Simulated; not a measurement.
```yaml
crystal:
  periodic: [false, false, false]
  atoms:
    - {symbol: Si, position_ang: [0.328962, 0.055305, 0.616143]}
    - {symbol: C, position_ang: [0.831975, -0.143090, 2.376169]}
    - {symbol: C, position_ang: [2.023875, -0.611005, 2.787680]}
    - {symbol: H, position_ang: [0.084535, 0.100246, 3.146019]}
    - {symbol: H, position_ang: [2.819417, -0.900680, 2.090279]}
    - {symbol: H, position_ang: [2.259697, -0.733030, 3.851123]}
    - {symbol: N, position_ang: [1.764936, 0.176927, -0.373788]}
    - {symbol: C, position_ang: [1.820022, 0.141108, -1.824543]}
    - {symbol: C, position_ang: [2.421121, 1.406787, -2.423648]}
    - {symbol: H, position_ang: [2.665129, 0.389594, 0.060787]}
    - {symbol: H, position_ang: [2.417651, -0.738479, -2.138371]}
    - {symbol: H, position_ang: [0.800416, -0.043080, -2.205220]}
    - {symbol: H, position_ang: [1.830635, 2.293972, -2.147716]}
    - {symbol: H, position_ang: [2.446183, 1.330597, -3.520782]}
    - {symbol: H, position_ang: [3.455133, 1.560704, -2.076099]}
    - {symbol: N, position_ang: [-0.627808, 1.502397, 0.410021]}
    - {symbol: C, position_ang: [-1.379653, 1.942733, -0.754344]}
    - {symbol: C, position_ang: [-2.780080, 2.420361, -0.382833]}
    - {symbol: H, position_ang: [-0.549452, 2.226177, 1.128495]}
    - {symbol: H, position_ang: [-0.833235, 2.763059, -1.262050]}
    - {symbol: H, position_ang: [-1.429466, 1.113010, -1.480955]}
    - {symbol: H, position_ang: [-3.360950, 1.612056, 0.087522]}
    - {symbol: H, position_ang: [-3.311561, 2.758554, -1.284742]}
    - {symbol: H, position_ang: [-2.736166, 3.269184, 0.318720]}
    - {symbol: N, position_ang: [-0.671680, -1.221118, 0.007230]}
    - {symbol: C, position_ang: [-0.563379, -2.630223, 0.364857]}
    - {symbol: C, position_ang: [-1.814569, -3.156974, 1.059853]}
    - {symbol: H, position_ang: [-1.466181, -1.018814, -0.599323]}
    - {symbol: H, position_ang: [-0.368566, -3.220957, -0.551844]}
    - {symbol: H, position_ang: [0.320567, -2.754164, 1.012542]}
    - {symbol: H, position_ang: [-1.996181, -2.617452, 2.002500]}
    - {symbol: H, position_ang: [-1.696710, -4.226703, 1.287417]}
    - {symbol: H, position_ang: [-2.704609, -3.046984, 0.418874]}
basis:
  gaussian: {orbitals: def2-TZVP, initial_orbitals: start.molden}
total_charge: 1
magnetization: {spin_polarized: true, initial_magnetization: 1}
hamiltonian: {xc: pbe0, dispersion: d4}
scf: {omitted_lower_state_checks: [starts]}
output: {orbitals: {seedname: orbitals}}
```

The file start.molden holds the orbitals of an earlier run on this structure, at another level or in another basis.

```sh
$ dft run in.yaml --threads 4 --pin off --events-out ev --progress --plain --max-ram 6963MiB
```

Question: Does this run fit into the memory that it is given?

Answer: No. It has 504 basis functions, and the program plans for 8 GiB where 7 GiB are given.

Cost: the PBE0-D4/def2-TZVP single point behind this (33 atoms in its input) lasted 19 s of wall time on 4 threads of Intel Xeon at 2.5 GHz. The host was shared, so the time is rough. The program was a development build.
